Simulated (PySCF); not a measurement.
Gas-phase reaction: 3 Si(OH)₄ + C₃H₆ (propylene) → 3 Si(OH)₃OCH₃

Computed with PySCF and rigid-rotor harmonic-oscillator thermochemistry at 1 bar. † marks an energy on the PBE0/def2-TZVP geometry and frequencies; other levels use their own. MP2 and CCSD(T) freeze the core. 6-31G* has spherical d functions here. All species are closed-shell singlets. B3LYP is the form with VWN-RPA correlation. No R ln 2 is added for the mirror-image form of Si(OH)₃OCH₃. Si(OH)₃OCH₃: computed as isolated molecules; such fragments, hydroxides, amides, oligomers or adducts are transient or little studied in the gas. MP2 isn't extrapolated to the basis-set limit; its ΔH°(298 K) is 62.5 kJ in def2-SVP and 93.4 kJ in def2-TZVPP. CCSD(T) isn't extrapolated to the basis-set limit. The harmonic model lacks anharmonicity and excited electronic states, which grow with temperature; levels with a mode under 35 cm⁻¹ are left out. Internal rotation in Si(OH)₄, C₃H₆ (propylene), Si(OH)₃OCH₃ is treated as a harmonic vibration of one conformer, which makes the entropy rough.

ΔH° and ΔS° at 298 K: B3LYP/6-31G* 7 kJ, -117 J/K; B3LYP/def2-TZVP† 81 kJ, -118 J/K; CCSD(T)/def2-SVP† 54 kJ, -118 J/K; M06-2X/def2-TZVP† 60 kJ, -118 J/K; MP2/def2-SVP† 62 kJ, -118 J/K.

Problem. With the heat capacities included, give log10 K (1 bar) at 500, 600, 800, 1200, 1400 K from B3LYP/6-31G*, B3LYP/def2-TZVP†, CCSD(T)/def2-SVP†, M06-2X/def2-TZVP†, MP2/def2-SVP†.

Solution. 
```csv
T (K),B3LYP/6-31G*,B3LYP/def2-TZVP†,CCSD(T)/def2-SVP†,M06-2X/def2-TZVP†,MP2/def2-SVP†
500,-6.9,-14.7,-11.9,-12.5,-12.7
600,-6.8,-13.3,-11.0,-11.5,-11.7
800,-6.7,-11.6,-9.8,-10.2,-10.4
1200,-6.6,-9.8,-8.7,-8.9,-9.0
1400,-6.5,-9.3,-8.3,-8.5,-8.6
```
